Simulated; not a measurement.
System: CuH, charge 0, multiplicity 3. SMILES: [CuH]
Geometry: optimised at B3LYP-D3(BJ)/def2-TZVP.

Wanted: vertical singlet-triplet gap (E(singlet) - E(triplet); the singlet is one closed-shell determinant, which may describe it poorly; each state is the SCF solution reached for its spin; for the singlet T1 is 0.040; for the triplet T1 is 0.086), in eV. Frozen core in correlated methods unless marked; unrestricted references for open shells; no spin-orbit coupling. Frozen are the shells of the preceding noble gas and the d and f shells that filled before the atom's block. No relativistic terms. CBS(X,Y): correlation extrapolated as X^-3; Hartree-Fock from the larger set. [CCSD(T)-MP2]/basis is that difference in the basis named.

```json
[
 {"level": "HF/def2-QZVPPD", "program": "unnamed code", "vertical singlet-triplet gap (eV)": "-0.33", "minus last row": "2.20"},
 {"level": "PBE0/def2-TZVPD", "program": "unnamed code", "vertical singlet-triplet gap (eV)": "-2.22", "minus last row": "0.31"},
 {"level": "BHLYP/def2-TZVPD", "program": "unnamed code", "vertical singlet-triplet gap (eV)": "-2.03", "minus last row": "0.50"},
 {"level": "wB97X-V/def2-TZVPD", "program": "unnamed code", "vertical singlet-triplet gap (eV)": "-2.37", "minus last row": "0.16"},
 {"level": "B2PLYP/def2-TZVPD", "program": "unnamed code", "vertical singlet-triplet gap (eV)": "-2.67", "minus last row": "-0.14"},
 {"level": "MP2/def2-SVPD", "program": "unnamed code", "vertical singlet-triplet gap (eV)": "-3.19", "minus last row": "-0.66"},
 {"level": "MP2/CBS(def2-TZVPPD,def2-QZVPPD)", "program": "unnamed code", "vertical singlet-triplet gap (eV)": "-3.73", "minus last row": "-1.20"},
 {"level": "RI-MP2/def2-QZVPPD", "program": "unnamed code", "vertical singlet-triplet gap (eV)": "-3.66", "minus last row": "-1.13"},
 {"level": "SCS-MP2/def2-TZVPPD", "program": "unnamed code", "vertical singlet-triplet gap (eV)": "-3.22", "minus last row": "-0.69"},
 {"level": "SCS-MP2/def2-QZVPPD", "program": "unnamed code", "vertical singlet-triplet gap (eV)": "-3.29", "minus last row": "-0.76"},
 {"level": "CCSD/def2-TZVPPD", "program": "unnamed code", "vertical singlet-triplet gap (eV)": "-2.15", "minus last row": "0.38"},
 {"level": "CCSD(T)/def2-SVPD", "program": "unnamed code", "vertical singlet-triplet gap (eV)": "-2.26", "minus last row": "0.27"},
 {"level": "CCSD(T)/def2-TZVPPD", "program": "unnamed code", "vertical singlet-triplet gap (eV)": "-2.40", "minus last row": "0.13"},
 {"level": "RI-MP2/CBS(def2-TZVPPD,def2-QZVPPD)+[CCSD(T)-MP2]/def2-SVPD", "program": "unnamed code", "vertical singlet-triplet gap (eV)": "-2.79", "minus last row": "-0.26"},
 {"level": "CCSD(T)/CBS(def2-TZVPPD,def2-QZVPPD)", "program": "unnamed code", "vertical singlet-triplet gap (eV)": "-2.53", "minus last row": "0.00"}
]
```
